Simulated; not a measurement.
The numbers below are computed, except where a source is named.
The californium ion Cf69+, 29 electrons, occupied as [Ar] 3d10 4s1.

Level of theory: non-relativistic Kohn-Sham, PBE, spin-polarised, spherical densities, point nucleus; open shells are filled with parallel spins first (spin-orbit coupling, left out, can overturn this in heavy ions); relativity is left out, which matters for an element this heavy (a radial shooting solver on a logarithmic mesh with Libxc functionals).

Energy parts (hartree):
part                       energy
total                 -25477.5409
kinetic                25475.8784
electron-nucleus      -54366.0669
Hartree                 3717.2167
exchange-correlation    -304.5691

Orbitals (lengths in bohr, moments of r in powers of bohr; <r^-3> diverges for s and p1/2; r(max) is where P^2 peaks):
orbital	occ.	eigenvalue (hartree)	<r^4>	<r^-3>	r(max)
1s up	1	-4376.355	2.538e-07	-	0.01024
1s down	1	-4376.297	2.538e-07	-	0.01024
2s up	1	-902.6370	0.00003877	-	0.05524
2s down	1	-902.5985	0.00003877	-	0.05524
2p up	3	-881.0515	0.00002389	34470	0.04271
2p down	3	-881.0121	0.00002389	34470	0.04271
3s up	1	-343.1502	0.001095	-	0.1468
3s down	1	-343.0649	0.001094	-	0.1468
3p up	3	-333.0218	0.0009321	8364	0.1372
3p down	3	-332.9431	0.0009308	8368	0.1372
3d up	5	-314.6635	0.0005709	1532	0.1063
3d down	5	-314.6036	0.0005701	1533	0.1063
4s up	1	-179.0372	0.01271	-	0.2946
4s down	0	-178.6612	0.01266	-	0.2944
4p up	0	-174.4487	0.01205	3072	0.2882
4p down	0	-174.0833	0.01200	3081	0.2880
5s up	0	-110.0695	0.08331	-	0.4975

The highest occupied level is 4s up at -4871.8 eV. The density falls to 0.001 e/bohr^3 at r = 0.68 bohr. Spin moment in Bohr magnetons: 1. The spin density at the nucleus is 3081 e/bohr^3 (1s 6, 2s 2, 3s -3, 4s 3077). For comparison, the ionisation energy in NIST's Atomic Spectra Database is 5520 eV (theoretical). In exact Kohn-Sham theory the highest level is minus the ionisation energy, but local and semilocal functionals leave it too shallow, through self-interaction and a potential that decays too fast; potentials with the right tail come closer. The electron density at the nucleus is 6.797e+05 e/bohr^3.

Time and hardware: the run behind this took 0.13 s (wall time) on one thread (processor not recorded).
